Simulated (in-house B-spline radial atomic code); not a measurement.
Rn. Computed with a B-spline radial atomic code. Model: non-relativistic spherical atom: semilocal Troullier-Martins pseudo-atom, one channel per l, against all electrons, high spin, G0W0 and RPA with empty states to l = 8, local potential for every l without a channel, a model core (radius 0 = none) keeps its share of the functional.

The core holds an angular momentum without a channel of its own, so the local potential lets valence electrons into it.

Without relativity these are model numbers for so heavy an element.

What the tables leave out is listed at the end.

The pseudopotential gives back the lowest level of each angular momentum of its own functional in the configuration it was made in; a second state of the same l is only approximately right. Exact exchange, RPA and GW see the smooth pseudo-orbitals and miss the exchange with the core, for which the functional's share stands in. The column with an uncorrelated core keeps all orbitals and exact exchange, and so separates missing core correlation from pseudisation. Only the three outermost levels and the lowest empty one were computed. RPA here is direct RPA, with no exchange kernel, and its energies carry an (l + 1/2)⁻⁴ tail. A hybrid on a potential with a model core restores only its own semilocal share of the core's exchange.

Command:
```bash
python run_psgw.py task.json out
```
Settings (lengths in bohr, energies in hartree):
```
Z                      86
electrons              86
configuration          [Xe] 4f14 5d10 6s2 6p6
generated_in           [Xe] 4f14 5d10 6s2 6p6
functional             lda,vwn
core_shells            12
radius_factor          1.15
core_correction        False
```

Run time, properties included: 53 s on 1 thread of Arm Neoverse N1 (shared host).

Given: made with LDA VWN5; model core radius 0 bohr; local radius 1.276 bohr; mean-field start LDA VWN5.

Valence shells of the generating configuration: 5d, 6s, 6p.

Channel: s 2.118, p 2.436, d 1.071 (radii in bohr).

Computed: largest level miss in the spin-unpolarised generating configuration 0 eV; valence RPA correlation energy all-electron orbitals -1.0064 hartree; all-electron RPA polarisability, core included 31.101 bohr³; pseudo-atom RPA polarisability 31.013 bohr³.

| level | occupied | mean-field all-electron (eV) | mean-field pseudo minus all (eV) | G0W0 all-electron (eV) | G0W0 uncorrelated core minus all (eV) | G0W0 pseudo minus all (eV) | exchange self-energy all-electron (eV) | exchange self-energy pseudo (eV) |
| --- | --- | --- | --- | --- | --- | --- | --- | --- |
| 6p | 1 | -7.9778 | 0 | -11.669 | 0.052 | -0.571 | -17.656 | -16.555 |

Problem. What is the valence RPA correlation energy pseudo?

Solution. -1.3439 hartree.

Given: mean-field start PBE0.

Computed: valence RPA correlation energy all-electron orbitals -0.95032 hartree; valence RPA correlation energy pseudo -1.2828 hartree; all-electron RPA polarisability, core included 27.521 bohr³.

```
level  occupied  mean-field all-electron (eV)  mean-field pseudo minus all (eV)  G0W0 all-electron (eV)  G0W0 uncorrelated core minus all (eV)  G0W0 pseudo minus all (eV)  exchange self-energy all-electron (eV)  exchange self-energy pseudo (eV)
   6p         1                       -9.0281                            -0.104                 -11.891                                  0.054                      -0.426                                 -17.576                           -16.839
```

Problem. What is the pseudo-atom RPA polarisability?

Solution. 26.425 bohr³.

Given: mean-field start Hartree-Fock.

Computed: valence RPA correlation energy all-electron orbitals -0.82085 hartree; valence RPA correlation energy pseudo -1.131 hartree; all-electron RPA polarisability, core included 21.852 bohr³.

```tsv
level	occupied	mean-field all-electron (eV)	mean-field pseudo minus all (eV)	G0W0 all-electron (eV)	G0W0 uncorrelated core minus all (eV)	G0W0 pseudo minus all (eV)	exchange self-energy all-electron (eV)	exchange self-energy pseudo (eV)
6p	1	-11.647	-0.58	-12.317	0.056	-0.003	-17.347	-17.521
6s	1	-23.783	-0.392	-22.239	0.098	-0.263	-23.339	-22.451
```

Problem. What is the pseudo-atom RPA polarisability?

Solution. 18.882 bohr³.

Among the listed levels the largest G0W0 shift of the pseudo-atom is -0.57 eV, for 6p on the LDA VWN5 start, while leaving the core uncorrelated moves that level by +0.05 eV. So pseudisation and the lost core exchange, not the missing core correlation, make the error. Not in the tables (levels of low weight, unsolved or above zero; the highest and the empty levels are kept at any weight): on LDA the G0W0 levels 6s (pseudo minus all -0.91 eV, weights 0.10 and 0.09), 5d (pseudo minus all +3.11 eV, weights 0.28 and 0.59); on PBE0 the G0W0 levels 6s (pseudo minus all -0.33 eV, weights 0.22 and 0.23), 5d (pseudo minus all +4.19 eV, weights 0.14 and 0.70); on Hartree-Fock the G0W0 levels 5d (pseudo minus all +5.28 eV, weights 0.04 and 0.16).
